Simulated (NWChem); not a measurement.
```tsv
	SMILES	formula	geometry optimised at
A	F[SiH2]S[SiH2]F	Si2H4SF2	PBE0/def2-SVP
B	O=CB(F)C	C2H4BFO	PBE0/def2-SVP
C	[F][Mg][SH]	MgHSF	B3LYP/6-31G* (spherical d)
D	[CH]([AlH][Br])=C	C2H4AlBr	B3LYP/6-31G* (spherical d)
```

Question: Rank by dipole moment, lowest first, as NWChem gives it at B3LYP/6-31G*. Flexible species stand in one conformer each, which need not be the lowest.

Answer: A (0.47 D), C (0.80 D), B (1.50 D), D (2.51 D)
